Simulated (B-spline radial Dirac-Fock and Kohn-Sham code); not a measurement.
Method: relativistic Hartree-Fock (Dirac-Fock) wave functions, averaged over the configuration. Computed with a radial finite-basis atomic code.

Q: This computed X-ray form factor belongs to an atom or ion in its tabulated ground configuration. Which?

| sin θ/λ (Å⁻¹) | f₀ |
| --- | --- |
| 0.3 | 33.234 |
| 0.35 | 32.065 |
| 0.45 | 29.543 |
| 0.5 | 28.252 |
| 0.8 | 21.390 |
| 1.4 | 13.561 |
| 1.6 | 11.721 |
| 1.8 | 10.101 |
| 2 | 8.736 |

A: Cs¹⁸⁺, with 37 electrons in [Kr] 4d1. f₀ tends to the number of electrons as s goes to zero, which the first rows give only roughly, and the rate of fall reflects the nuclear charge, 55.

Q: This computed X-ray form factor belongs to an atom or ion in its tabulated ground configuration. Which?

```
sin θ/λ (Å⁻¹)     f₀
          0.1  2.000
         0.25  2.000
         0.45  1.999
          0.5  1.999
          0.6  1.999
            1  1.996
          1.2  1.995
            2  1.986
            6  1.878
```

A: Pu⁹²⁺, with 2 electrons in 1s2. f₀ tends to the number of electrons as s goes to zero, which the first rows give only roughly, and the rate of fall reflects the nuclear charge, 94.

Q: This computed X-ray form factor belongs to an atom or ion in its tabulated ground configuration. Which?

```tsv
sin θ/λ (Å⁻¹)	f₀
0.05	31.990
0.2	31.837
0.45	31.190
0.5	31.006
0.6	30.587
2	21.150
3	15.060
4	10.843
6	6.394
```

A: Sg⁷⁴⁺, with 32 electrons in [Ar] 3d10 4s2 4p2. f₀ tends to the number of electrons as s goes to zero, which the first rows give only roughly, and the rate of fall reflects the nuclear charge, 106.

Q: This computed X-ray form factor belongs to an atom or ion in its tabulated ground configuration. Which?

| sin θ/λ (Å⁻¹) | f₀ |
| --- | --- |
| 0.08 | 32.910 |
| 0.1 | 32.860 |
| 0.15 | 32.686 |
| 0.41 | 30.791 |
| 0.5 | 29.821 |
| 0.61 | 28.488 |
| 0.91 | 24.477 |
| 3.02 | 7.721 |
| 3.69 | 5.953 |

A: Lu³⁸⁺, with 33 electrons in [Ar] 3d10 4s2 4p3. f₀ tends to the number of electrons as s goes to zero, which the first rows give only roughly, and the rate of fall reflects the nuclear charge, 71.

Q: This computed X-ray form factor belongs to an atom or ion in its tabulated ground configuration. Which?

```
sin θ/λ (Å⁻¹)      f₀
         0.06  45.941
         0.09  45.868
         0.17  45.533
         0.64  40.029
         0.79  37.396
         0.99  33.647
         1.22  29.390
         4.52   8.160
         5.62   5.931
```

A: Cm⁵⁰⁺, with 46 electrons in [Kr] 4d10. f₀ tends to the number of electrons as s goes to zero, which the first rows give only roughly, and the rate of fall reflects the nuclear charge, 96.
